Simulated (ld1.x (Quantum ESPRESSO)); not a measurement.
## Building the TM potential for americium (Wu–Cohen, scalar-relativistic).

```
Element                 : americium (Am)
Generator               : ld1.x (Quantum ESPRESSO) 7.5
Type                    : norm-conserving Troullier–Martins (Kleinman–Bylander form)
Functional              : Wu–Cohen
Relativity              : scalar-relativistic
Frozen core             : [Xe] 4f14 5d10 6s2
Valence charge          : 15
Reference configuration : 5f7 6p6 6d0 7s1 7p0 (charge +1)
Partial waves           : 7s (bound): rc 2.45 bohr; 6d (bound, empty): rc 2.40 bohr; 5f (bound): rc 1.00 bohr; 6p (bound): rc 0.80 bohr
Local potential         : the p channel
Core correction         : a·sin(br)/r model core inside 0.40 bohr
```

All-electron outer shells of the reference configuration (Wu–Cohen, scalar-relativistic, ld1.x):

```json
{"shell": "5d", "level (eV)": "-117.40", "outermost node (bohr)": "0.41", "outermost maximum (bohr)": "0.75"}
{"shell": "6s", "level (eV)": "-57.22", "outermost node (bohr)": "0.73", "outermost maximum (bohr)": "1.26"}
{"shell": "6p", "level (eV)": "-29.24", "outermost node (bohr)": "0.83", "outermost maximum (bohr)": "1.52"}
{"shell": "7s", "level (eV)": "-8.98", "outermost node (bohr)": "1.65", "outermost maximum (bohr)": "3.23"}
{"shell": "5f", "level (eV)": "-8.82", "outermost node (bohr)": "0.41", "outermost maximum (bohr)": "0.96"}
{"shell": "6d", "level (eV)": "-6.73", "outermost node (bohr)": "1.01", "outermost maximum (bohr)": "2.33"}
{"shell": "7p", "level (eV)": "-4.95", "outermost node (bohr)": "2.11", "outermost maximum (bohr)": "4.46"}
```

**Question.** Is a potential produced?

**Answer.** No. ld1.x (Quantum ESPRESSO) 7.5 stopped with "run_pseudo: Errors in PS-KS equation": the pseudo-atom solver did not find the valence states with the expected number of nodes, which is the usual sign of a ghost state. The 6p radius of 0.80 bohr lies inside the outermost node of the all-electron wave at 0.83 bohr. Before that it printed "Warning: n=4, l=3 expected 0 nodes, found 3".

Timing: the run behind this lasted 1.5 s of wall time on one thread (processor not recorded).
